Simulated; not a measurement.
CH4OSZn (`C[S][Zn][OH]`), relaxed with RKS PBE0-D4/def2-TZVP from a GFN2-xTB geometry. The force threshold is 0.005 eV/Å; the program also tests the step.

Total charge 0; spin multiplicity 1.

Start:

```xyz
8

C    -0.060   -1.023   -0.886
S    -1.267    0.305   -1.211
Zn   -0.572    1.614    0.462
O     0.562    1.205    1.720
H    -0.395   -1.873   -1.473
H     0.928   -0.714   -1.215
H    -0.054   -1.280    0.169
H     0.857    1.766    2.433
```

| step | energy (eV) | largest force (eV/Å) | largest move (Å) |
| --- | --- | --- | --- |
| 1 | -62392.9236 | 1.506 | 0.000 |
| 2 | -62393.1561 | 0.720 | 0.197 |
| 3 | -62393.2707 | 0.627 | 0.195 |
| 4 | -62393.3476 | 1.629 | 0.200 |
| 5 | -62393.4389 | 0.243 | 0.200 |
| 6 | -62393.4719 | 0.179 | 0.146 |
| 7 (rejected) | -62393.3531 | 3.014 | 0.179 |
| 8 | -62393.4861 | 0.142 | 0.090 |
| 9 | -62393.4944 | 0.181 | 0.100 |
| 10 | -62393.5003 | 0.162 | 0.150 |
| 11 | -62393.5038 | 0.045 | 0.141 |
| 12 | -62393.5039 | 0.035 | 0.005 |
| 13 | -62393.5043 | 0.012 | 0.015 |
| 14 (rejected) | -62393.4709 | 1.204 | 0.145 |
| 15 | -62393.5043 | 0.025 | 0.010 |
| 16 | -62393.5044 | 0.005 | 0.004 |
| 17 | -62393.5044 | 0.001 | 0.009 |

End:

```xyz
8

C    -0.118   -1.207   -1.120
S    -1.172    0.259   -0.863
Zn   -0.301    1.150    0.886
O     0.336    1.836    2.395
H    -0.515   -1.715   -1.998
H     0.917   -0.932   -1.318
H    -0.165   -1.892   -0.274
H     1.018    2.502    2.293
```

Run time 35 s (4 threads of an Intel Xeon Platinum 8488C on a shared host); peak host memory 0.49 GiB.
